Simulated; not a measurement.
The numbers below are computed, except where a source is named.
All-electron atom: Ar+ in [Ne] 3s2 3p5. Level of theory: scalar-relativistic Kohn-Sham, exchange-only PBE, spin-polarised, spherical densities, finite nucleus; open shells are filled with parallel spins first; Fermi nuclear charge, rms radius 3.4274 fm (a radial shooting solver on a logarithmic mesh with Libxc functionals).

Normalised radial functions P(r) = r R(r), r in bohr:

| r | 3p up |
|---|---|
| 0.005095 | 0.0015 |
| 0.007303 | 0.0030 |
| 0.01047 | 0.0060 |
| 0.015 | 0.0117 |
| 0.02168 | 0.0228 |
| 0.03107 | 0.0428 |
| 0.04453 | 0.0779 |
| 0.06383 | 0.1348 |
| 0.09149 | 0.2175 |
| 0.1311 | 0.3176 |
| 0.188 | 0.3997 |
| 0.2694 | 0.3931 |
| 0.3862 | 0.2165 |
| 0.5535 | -0.1478 |
| 0.7933 | -0.5775 |
| 1.146 | -0.8431 |
| 1.643 | -0.7631 |
| 2.355 | -0.4586 |
| 3.375 | -0.1778 |
| 4.838 | -0.0384 |

3p up: eigenvalue -21.616 eV, 1 radial node at r = 0.487 bohr, <r> = 1.56 bohr, 90 % of the charge inside 2.42 bohr.

The run behind this took 5.4 s on one thread (processor not recorded).
